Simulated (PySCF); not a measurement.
Members of one series of related molecules.

All values: CAM-B3LYP/def2-SVPD (PySCF) at GFN2-xTB geometries, gas phase, one conformer each. Core orbitals are frozen in the response; Δα² is half the sum of the squared differences of the principal polarisabilities.

Problem. Rank by HOMO–LUMO gap, lowest first.
A. `[SiH3]Sc1ccco1`
B. `FC(F)=C(F)C1=CC=CO1`
C. `CCOc1ccco1`
D. `CN(C)c1ccco1`
E. `FC(F)OC1=CC=CO1`
F. `Fc1ccco1`

Solution. B (7.62 eV), D (7.76 eV), A (7.99 eV), C (8.46 eV), E (9.05 eV), F (9.32 eV).

Problem. Rank by HOMO energy, lowest first.
A. `CN(C)C1=CC=CO1`
B. `CC#CC1=CC=CO1`
C. `O=C(O)c1ccco1`
D. `CCOc1ccco1`
E. `O=C(C)Oc1occc1`
F. `FC(F)Oc1ccco1`

Solution. C (-8.50 eV), F (-7.96 eV), E (-7.77 eV), B (-7.33 eV), D (-7.11 eV), A (-6.50 eV).

All values together:

```json
{"SMILES": "CCOc1ccco1", "formula": "C6H8O2", "μ (D)": "1.12", "HOMO (eV)": "-7.11", "LUMO (eV)": "1.35", "α (Å³)": "11.24", "Δα (Å³)": "4.86", "electrons": "60", "α per electron (Å³)": "0.187"}
{"SMILES": "Fc1ccco1", "formula": "C4H3FO", "μ (D)": "1.89", "HOMO (eV)": "-8.06", "LUMO (eV)": "1.25", "α (Å³)": "6.91", "Δα (Å³)": "3.24", "electrons": "44", "α per electron (Å³)": "0.157"}
{"SMILES": "[H]/N=C\\c1ccco1", "formula": "C5H5NO", "μ (D)": "3.26", "HOMO (eV)": "-8.10", "LUMO (eV)": "-0.39", "α (Å³)": "10.29", "Δα (Å³)": "7.61", "electrons": "50", "α per electron (Å³)": "0.206"}
{"SMILES": "CC(=O)Oc1ccco1", "formula": "C6H6O3", "μ (D)": "1.17", "HOMO (eV)": "-7.77", "LUMO (eV)": "0.66", "α (Å³)": "11.61", "Δα (Å³)": "6.98", "electrons": "66", "α per electron (Å³)": "0.176"}
{"SMILES": "FC(F)=C(F)c1ccco1", "formula": "C6H3F3O", "μ (D)": "2.47", "HOMO (eV)": "-7.70", "LUMO (eV)": "-0.07", "α (Å³)": "11.60", "Δα (Å³)": "8.89", "electrons": "74", "α per electron (Å³)": "0.157"}
{"SMILES": "FC(F)Oc1ccco1", "formula": "C5H4F2O2", "μ (D)": "2.87", "HOMO (eV)": "-7.96", "LUMO (eV)": "1.09", "α (Å³)": "9.65", "Δα (Å³)": "4.75", "electrons": "68", "α per electron (Å³)": "0.142"}
{"SMILES": "CC#Cc1ccco1", "formula": "C7H6O", "μ (D)": "0.80", "HOMO (eV)": "-7.33", "LUMO (eV)": "0.54", "α (Å³)": "13.16", "Δα (Å³)": "12.05", "electrons": "56", "α per electron (Å³)": "0.235"}
{"SMILES": "O=Cc1ccco1", "formula": "C5H4O2", "μ (D)": "3.78", "HOMO (eV)": "-8.55", "LUMO (eV)": "-0.87", "α (Å³)": "9.64", "Δα (Å³)": "7.08", "electrons": "50", "α per electron (Å³)": "0.193"}
{"SMILES": "O=C(O)c1ccco1", "formula": "C5H4O3", "μ (D)": "2.26", "HOMO (eV)": "-8.50", "LUMO (eV)": "-0.40", "α (Å³)": "10.15", "Δα (Å³)": "6.92", "electrons": "58", "α per electron (Å³)": "0.175"}
{"SMILES": "CN(C)c1ccco1", "formula": "C6H9NO", "μ (D)": "1.44", "HOMO (eV)": "-6.50", "LUMO (eV)": "1.27", "α (Å³)": "12.22", "Δα (Å³)": "6.11", "electrons": "60", "α per electron (Å³)": "0.204"}
{"SMILES": "C#Cc1ccco1", "formula": "C6H4O", "μ (D)": "1.08", "HOMO (eV)": "-7.70", "LUMO (eV)": "0.22", "α (Å³)": "10.79", "Δα (Å³)": "9.31", "electrons": "48", "α per electron (Å³)": "0.225"}
{"SMILES": "[SiH3]Sc1ccco1", "formula": "C4H6OSSi", "μ (D)": "1.31", "HOMO (eV)": "-7.21", "LUMO (eV)": "0.79", "α (Å³)": "14.07", "Δα (Å³)": "7.34", "electrons": "68", "α per electron (Å³)": "0.207"}
```

Conformers: `[CH3:1][CH2:2][O:3][c:4]1[cH:5][cH:6][cH:7][o:8]1` with C1–C2–O3–C4 73°, C2–O3–C4–C5 -169°; `[H]/[N:1]=[CH:2]\[c:3]1[cH:4][cH:5][cH:6][o:7]1` with N1–C2–C3–C4 0°; `[CH3:1][C:2](=[O:3])[O:4][c:5]1[cH:6][cH:7][cH:8][o:9]1` with C1–C2–O4–C5 180°, C2–O4–C5–C6 0°; `[F:1][C:2]([F:3])=[C:4]([F:5])[c:6]1[cH:7][cH:8][cH:9][o:10]1` with C2–C4–C6–C7 180°; `[F:1][CH:2]([F:3])[O:4][c:5]1[cH:6][cH:7][cH:8][o:9]1` with F1–C2–O4–C5 -81°, C2–O4–C5–C6 180°; `[O:1]=[CH:2][c:3]1[cH:4][cH:5][cH:6][o:7]1` with O1–C2–C3–C4 0°; `[O:1]=[C:2]([OH:3])[c:4]1[cH:5][cH:6][cH:7][o:8]1` with O1–C2–O3–H 0°, O1–C2–C4–C5 0°; `[SiH3:1][S:2][c:3]1[cH:4][cH:5][cH:6][o:7]1` with Si1–S2–C3–C4 -179°.

Problem. How closely does the mean polarisability follow the number of electrons in this set?

Solution. The correlation coefficient is 0.56; α per electron runs from 0.142 to 0.235 Å³.

Run times: 12 timed runs behind this (TDDFT CAM-B3LYP/def2-SVPD; inputs of 9 to 17 atoms) took 15 s to 1.8 min of wall time each (median 37 s), on one thread (processor not recorded).
